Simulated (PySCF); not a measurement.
B(H)2(OH)(MeCN) (C₂H₆BNO), SMILES BO.CC#N (of its parts, which are bonded in the computed structure), neutral, multiplicity 1.

Geometry: B3LYP-D3(BJ)/def2-SVP. The structure was generated by enumeration; whether it is a known compound was not checked.

Two levels are set side by side: PBE/def2-TZVP (PySCF) and ωB97X/def2-TZVP (PySCF). Same geometry, gas phase. Differences are taken from unrounded values.

```
quantity                     ωB97X    PBE  PBE minus ωB97X
---------------------------  -----  -----  ---------------
orbital gap (eV)             11.44   4.33            -7.11
highest occupied level (eV)  -9.60  -5.81             3.79
lowest empty level (eV)       1.84  -1.49            -3.33
dipole moment (D)             7.65   7.16            -0.50
mean polarisability (bohr³)   51.2   56.3              5.0
```

Without exact exchange PBE keeps part of each electron's self-repulsion, which lifts occupied levels and narrows the gap. PBE's more diffuse valence density responds more strongly to a field. Differences between two approximate levels are no errors against the true value.

Rough cost on one machine, each run with all the roots and properties that it gave: ωB97X against PBE within a factor of 2.
